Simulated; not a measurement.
Be(SMe)2 (C₂H₆BeS₂). Total charge 0; singlet. Geometry PBE-D4/def2-SVP.

```tsv
atom	x (Å)	y (Å)	z (Å)
Be1	0.917	-0.226	-0.432
S2	1.728	1.210	0.521
C3	1.055	0.957	2.226
H4	-0.045	0.843	2.225
H5	1.315	1.861	2.808
H6	1.522	0.077	2.708
S7	0.118	-1.665	-1.391
C8	-1.414	-0.868	-2.057
H9	-1.984	-0.342	-1.269
H10	-2.043	-1.682	-2.464
H11	-1.168	-0.165	-2.875
```

(1) Estimate the orbital energies around the gap (eV) with LDA (SPW92)/def2-TZVP, PBE-D4/def2-TZVPD, PBE0-D4/def2-TZVPD, CAM-B3LYP-D4/def2-TZVP, ωB97M-V/def2-TZVP.

Results:

(1) 
```csv
orbital,LDA (SPW92)/def2-TZVP,PBE-D4/def2-TZVPD,PBE0-D4/def2-TZVPD,CAM-B3LYP-D4/def2-TZVP,ωB97M-V/def2-TZVP
HOMO−5,-9.37,-9.28,-10.58,-11.88,-12.73
HOMO−4,-9.28,-9.19,-10.46,-11.74,-12.58
HOMO−3,-7.38,-7.34,-8.62,-9.94,-10.83
HOMO−2,-7.00,-6.95,-8.19,-9.49,-10.32
HOMO−1,-6.01,-5.95,-7.11,-8.37,-9.25
HOMO,-6.00,-5.94,-7.09,-8.35,-9.23
LUMO,-1.74,-1.64,-0.83,0.31,0.87
LUMO+1,-1.69,-1.59,-0.80,0.35,1.06
LUMO+2,-0.91,-0.86,-0.23,0.59,1.13
LUMO+3,0.52,0.11,0.62,2.59,3.32
LUMO+4,0.52,0.22,0.90,2.65,3.38
LUMO+5,1.15,0.36,0.93,3.12,3.89
```

Run times: 5 timed runs behind this (inputs of 11 atoms) took 1.6 to 12 s of wall time each (median 4.2 s), on 2 threads of Arm Neoverse V2. Of these: PBE-D4/def2-TZVPD single point, 4.2 s; wB97M-V/def2-TZVP single point, 12 s. Each time covers all that its run computed. The hosts were shared, so the times are rough. The program was a development build.
